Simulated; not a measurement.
Results of a calculation; reference values are marked as such.
Effect of the nuclear size on neutral tennessine, [Rn] 5f14 6d10 7s2 7p5. Level of theory: Dirac Kohn-Sham, exchange-only LDA, spin-unpolarised, spherical densities, finite nucleus; open shells are shared between the two j in proportion to 2j + 1; Fermi nuclear charge, rms radius 6.13 fm (a radial shooting solver on a logarithmic mesh with Libxc functionals). The rms radius is varied about that value; shifts are against it.

rms radius (fm),total energy shift (eV),density at nucleus (e/bohr^3),1s1/2 shift (meV),2s1/2 shift (meV),6s1/2 shift (meV),6p1/2 shift (meV),7s1/2 shift (meV),7p1/2 shift (meV),7p3/2 shift (meV)
5.1483,-1360,6.629e+07,-471000,-107000,-609,-111,-99.7,-11.7,3.62
5.6018,-732,6.069e+07,-253000,-57500,-327,-59.7,-53.5,-6.27,1.95
6.1289,0,5.524e+07,0.000,0.000,0.000,0.000,0.000,0.000,0.000
6.4537,450,5.233e+07,155000,35300,200,36.9,32.8,3.87,-1.20
7.3118,1630,4.59e+07,565000,128000,726,134,119,14.1,-4.37

Slopes of the eigenvalues against <r^2> in GHz/fm^2, as finite differences over the two radii next to the reference (eigenvalue slopes, not the field-shift constants of lines): 1s1/2 9620000, 2s1/2 2180000, 6s1/2 12400, 6p1/2 2270, 7s1/2 2030, 7p1/2 239, 7p3/2 -74.1.

Run times: 5 timed runs behind this took 0.21 s of wall time each, on one thread (processor not recorded).
